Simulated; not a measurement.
Reactions of C2H4BrFSi, SMILES `FC(Br)=C[SiH3]`.

Isolated molecules relaxed with PBE0-D4/def2-TZVP; ΔE leaves out vibrations. CCSD(T)/CBS is the MP2 limit (def2-TZVPP, def2-QZVPP) plus CCSD(T) − MP2 in def2-TZVPP, frozen cores. This one scheme is used for every species. Double bonds are as drawn, so ΔE can hold a change between cis and trans. def2 core potentials past Kr. For Br, Ge, In outer-core shells are correlated without core-valence functions, which leaves a few kJ/mol of doubt a bond. Scalar relativity is left out up to krypton. Each species was taken in one conformer, which may not be the lowest.

(1) Order these by ΔE at CCSD(T)/CBS, lowest first. (Best estimate.)
A. `F/C(Br)=C\[SiH3]` + `N[SiH2]S` → `N[SiH2]S[SiH3]` + `C=C(F)Br`
B. `F/C(Br)=C\[SiH3]` + `[OH][GeH2][SH]` → `[OH][GeH]([SiH3])[SH]` + `C=C(F)Br`
C. `F/C(Br)=C\[SiH3]` + H₂ → `F/C=C/[SiH3]` + HBr
D. `F/C(Br)=C\[SiH3]` → `C=C(F)Br` + `[SiH2]`
E. `F/C(Br)=C\[SiH3]` + HBr → `F/C(Br)=C/Br` + SiH₄
F. `F/C(Br)=C\[SiH3]` + `C=N` → `C=N/C(F)=C/[SiH3]` + HBr
G. `F/C(Br)=C\[SiH3]` + `[OH][In]([SH])[O][SiH3]` → `[SiH3][O][In]([SH])[O][SiH3]` + `C=C(F)Br`

Largest T1 diagnostic: 0.016, for `[OH][In]([SH])[O][SiH3]`.

## Answers

(1) G (-0.98 eV), C (-0.84 eV), A (-0.59 eV), F (-0.47 eV), B (-0.12 eV), E (+0.78 eV), D (+2.52 eV).

Wall times of runs on species here: CCSD(T)/def2-TZVPP single point (16 runs), 0.1 s to 5.1 min each. They ran on 2 to 4 threads of various AMD EPYC, Arm Neoverse and Intel Xeon processors (where recorded), plus one NVIDIA H100 GPU for 2 of the runs. Some shared hosts and GPUs; development build.
